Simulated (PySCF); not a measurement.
Structure problem from calculated spectra and properties.

Elements present: C, F, H and Si. Monoisotopic mass: 99.9956 u.

* Dipole: 2.74 D [CAM-B3LYP/def2-SVPD]
* UV, first state: lowest singlet excitation: 9.63 eV (129 nm, f = 0.167) [TDDFT CAM-B3LYP/def2-SVPD]
* Polarisability: 35.4 au [CAM-B3LYP/def2-SVPD]
* Rotational structure: rotational constants A, B, C: 3.908, 3.612, 3.609 GHz [PBE0-D3(BJ)/def2-SVP]
* XPS: Si2p3/2 110.1, C1s 291.6, F1s 693.3 (×3), Si1s 1850.4 eV [ΔSCF SCAN, pcX-2 on the ionised atom, pcseg-1 elsewhere, spin-free X2C, 2p3/2 from a spin–orbit splitting computed afterwards within the 2p shell]
* 13C NMR: chemical shifts (computed TMS as zero) by class: -9.0 (1 C) ppm [GIAO B3LYP/pcSseg-1]
* Triplet: lowest triplet excitation (Tamm–Dancoff): 9.22 eV [TDA CAM-B3LYP/def2-SVPD]

Gas-phase values; electronic properties from PySCF, density fitting. Levels stand in brackets. Geometry: PBE0-D3(BJ)/def2-SVP; no solvent, vibrations or thermal averaging. NMR values are class means; diastereotopic atoms form classes of their own.

Question: Which formula fits the mass and the elements?

Answer: CH3F3Si (calculated 99.9956). No other formula that holds each of these elements comes within 0.0003 u with a fitting electron parity and a possible valence count.

Question: What is the compound? Reason from the data.

Answer: The one carbon: carbon bonded to Si and 3 H (-9.0 ppm). The core levels belong to: Si2p3/2 110.1 eV, silicon bonded to C and 3 F; C1s 291.6 eV, carbon bonded to Si and 3 H; F1s 693.3 eV, fluorine bonded to Si; Si1s 1850.4 eV, silicon bonded to C and 3 F. The optimised geometry has point group C3v and is a prolate symmetric top (the spread among constants that symmetry makes equal is optimisation noise). Structure: SiMeF3, `C[Si](F)(F)F`. Computed isomers that give other values at the same levels: `FC(F)(F)[SiH3]` (core binding energies: Si2p3/2 107.8, C1s 297.7, F1s 693.9 (×3), Si1s 1847.5 eV); `[H][Si]([H])([H])C(F)(F)F` (13C chemical shifts (computed TMS as zero) by class: 136.6 (1 C) ppm). The assignments are read from this structure; whether some other isomer fits the data as well wasn't checked.

Cost: 6 timed runs behind this (inputs of 8 atoms) needed 5.7 to 26 s of wall time each (median 16 s), on one thread (processor not recorded). Among them: B3LYP/pcSseg-1 NMR shielding (2 runs), 5.7 to 6.2 s each; TDDFT CAM-B3LYP/def2-SVPD, 17 s; PBE0-D3(BJ)/def2-SVP geometry optimisation, 26 s. Each time covers all that its run computed.
